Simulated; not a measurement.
Consider the redistribution: `CSS[SiH2][SiH3]` + `BN([SiH3])[SiH2]Cl` → `CSS[SiH3]` + `BN([SiH2][SiH3])[SiH2]Cl`.

Program: an electronic-structure code. Geometries: PBE0-D4/def2-TZVP. ΔE: electronic, gas phase. CCSD(T)/CBS adds triple-zeta CCSD(T) − MP2 to the extrapolated MP2 energy (def2 sets, frozen cores). DFT in def2-TZVPP. B3LYP here is the variant with VWN-RPA as its local correlation; programs differ in this. Each species was taken in one conformer, which may not be the lowest.

```
         level  ΔE (eV)
        PBE-D4     0.04
       ωB97X-V     0.03
        r2SCAN     0.05
          PBE0     0.05
         B3LYP     0.05
 HF/def2-QZVPP     0.06
 MP2/CBS(def2)     0.06
CCSD/CBS(def2)     0.05
```

Problem. What does CCSD(T)/CBS give? (Best estimate.)

Solution. The calculation gave: +0.05 eV. The listed levels differ from it by -0.01, -0.02, 0.00, 0.00, 0.00, 0.01, 0.01, 0.00 eV.

Largest T1 diagnostic among the species: 0.013.

CCSD(T)/CBS has its own doubt, a few kJ/mol and more with outer-core shells, so smaller differences from it don't rank the levels.

Wall times of runs on species here: PBE0-D4/def2-TZVP vibrational analysis (2 runs), 2.8 to 3 min each. They ran on 2 to 4 threads of Arm Neoverse V2 (where recorded). Some shared hosts; development build.
